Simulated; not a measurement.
Task: Charge is removed step by step from the 5s1/2 level of neutral ytterbium, starting from [Xe] 4f14 6s2. All-electron calculation, Dirac Kohn-Sham, BLYP, spin-unpolarised, spherical densities, finite nucleus; Fermi nuclear charge, rms radius 5.3108 fm. Program: a radial shooting solver on a logarithmic mesh with Libxc functionals. At the starting occupation the eigenvalue is -54.591 eV. Estimate the energy to remove one whole electron from this level, the eigenvalue at the end, and how far E(n) bends from a straight line.

Result: Delta-SCF 60.813 eV; final eigenvalue -67.401 eV; the deviation from the straight line is -1.606 eV at 0.5 electron removed, the largest on the grid computed. Slater's transition state (half an electron removed) gives 60.723 eV. Integrating minus the eigenvalue over the occupation (Janak's theorem) gives 60.813 eV. The mean slope of the eigenvalue, de/dn, is 12.8 eV per electron.

Timing: 9 timed runs behind this needed 0.23 to 0.48 s of wall time each (median 0.24 s), on one thread (processor not recorded).
